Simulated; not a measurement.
Reaction (ligand exchange at the Si–C bond): `[SiH3]C1=CC1` + `C[SiH2][AlH][OH]` → `C[SiH2][AlH][O][SiH3]` + `C1=CC1`

Computed with an electronic-structure code on PBE0-D4/def2-TZVP structures; ΔE is electronic, products minus reactants. CBS: MP2 limit from def2 TZ/QZ plus the TZ coupled-cluster correction, frozen cores. This one scheme is used for every species. DFT in def2-TZVPP. Each species was taken in one conformer, which may not be the lowest.

`[SiH3]C1=CC1`:

Z-matrix (Å, degrees):
```
Si
C 1 1.833
H 1 1.485 2 110.5
H 1 1.486 2 109.3 3 120.7
H 1 1.486 2 109.3 3 -120.6
C 2 1.296 1 152.3 3 0.3
C 2 1.523 1 145.0 3 -179.7
H 6 1.078 2 147.8 1 -0.0
H 7 1.090 2 119.0 1 -73.4
H 7 1.090 2 119.0 1 73.5
```

`C[SiH2][AlH][OH]`:

Cartesian coordinates in Å:
```
C -0.186 -1.045 1.477
Si -0.999 -0.442 -0.108
Al 0.387 1.122 -1.386
O 1.938 1.405 -0.745
H 0.030 -0.206 2.142
H 0.760 -1.545 1.257
H -0.833 -1.747 2.007
H -1.339 -1.613 -0.974
H -2.308 0.206 0.214
H -0.022 1.873 -2.729
H 2.572 1.992 -1.155
```

`C[SiH2][AlH][O][SiH3]`:

Cartesian coordinates in Å:
```
C 1.656 0.547 1.180
Si 0.119 -0.179 1.989
Al -1.683 -0.641 0.389
O -1.355 -0.370 -1.249
Si -0.587 0.013 -2.627
H 1.425 1.494 0.689
H 2.437 0.729 1.922
H 2.053 -0.132 0.423
H -0.379 0.751 3.047
H 0.479 -1.443 2.702
H -3.137 -1.174 0.730
H -1.159 1.261 -3.199
H 0.867 0.231 -2.379
H -0.736 -1.086 -3.617
```

`C1=CC1`:

Z-matrix (Å, degrees):
```
C
C 1 1.498
C 1 1.498 2 50.9
H 1 1.090 2 119.6 3 105.7
H 1 1.090 2 119.6 3 -105.7
H 2 1.076 1 145.6 3 -180.0
H 3 1.076 1 145.6 2 180.0
```

| species | ωB97M-V energy (Eh) |
| --- | --- |
| `[SiH3]C1=CC1` | -407.29133 |
| `C[SiH2][AlH][OH]` | -649.48608 |
| `C[SiH2][AlH][O][SiH3]` | -940.20336 |
| `C1=CC1` | -116.60543 |

Task: Work out ΔE.

Result: ΔE = (-940.20336) + (-116.60543) − (-407.29133) − (-649.48608) = -0.03138 Eh = -0.85 eV. CCSD(T)/CBS gives -0.85 eV.

Largest T1 diagnostic among the species: 0.012.

From PBE to PBE0 (25 % exact exchange), in def2-TZVPP and without D4, ΔE moves by −0.07 eV. In def2-TZVPP, CCSD(T) changes the Hartree–Fock value by +0.19 eV (the triples alone add +0.03 eV) and MP2 changes it by +0.21 eV.

Wall times of runs on species here (7 to 14 atoms): PBE0-D4/def2-TZVPP single point (4 runs), 0.3 to 3.5 s each; B97M-V/def2-TZVPP single point (3 runs), 0.8 to 11 s each; wB97M-V/def2-TZVPP single point (4 runs), 0.95 to 14 s each; PBE0-D4/def2-TZVP relaxation (4 runs), 1.4 s to 2.2 min each; PBE0-D4/def2-TZVP vibrational analysis (3 runs), 9.5 s to 2.7 min each; CCSD(T)/def2-TZVPP single point (4 runs), 1.8 s to 7.1 min each. They ran on 2 to 4 threads of various AMD EPYC, Arm Neoverse and Intel Xeon processors. The hosts were shared, and the program was a development build.
